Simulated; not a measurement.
All-electron atom: the plutonium ion Pu+ in [Xe] 4f14 5d10 5f7 6s1 6p6 7s1 (not the ground configuration). Method: Dirac Kohn-Sham, LDA (Slater exchange, Perdew-Wang correlation), spin-unpolarised, spherical densities, point nucleus; open shells fill j = l - 1/2 first; computed with a radial shooting solver on a logarithmic mesh with Libxc functionals.

Radial electron density D(r) = 4 pi r^2 rho(r):

| r (bohr) | D(r) (e/bohr) |
|---|---|
| 0.002621 | 78.18 |
| 0.00358 | 102.7 |
| 0.004931 | 127.0 |
| 0.00679 | 143.9 |
| 0.009276 | 147.0 |
| 0.01277 | 137.1 |
| 0.01759 | 128.9 |
| 0.02423 | 143.0 |
| 0.0331 | 173.3 |
| 0.04558 | 180.0 |
| 0.06277 | 153.1 |
| 0.08575 | 156.8 |
| 0.1181 | 177.9 |
| 0.1626 | 132.7 |
| 0.224 | 115.5 |
| 0.306 | 126.5 |
| 0.4214 | 71.15 |
| 0.5803 | 43.20 |
| 0.7927 | 35.11 |
| 1.092 | 19.09 |
| 1.503 | 10.68 |
| 2.07 | 4.968 |
| 2.828 | 1.627 |
| 3.895 | 0.5023 |
| 5.364 | 0.1246 |
| 7.328 | 0.01327 |
| 10.09 | 0.0003412 |

D(r) has 4 maxima, at r = 0.00843, 0.0408, 0.114, 0.282 bohr, and minima at 0.0175, 0.0719, 0.202 bohr, inside which lie 2.08, 10.87, 30.20 electrons.

The run behind this took 0.28 s of wall time on one thread (processor not recorded).
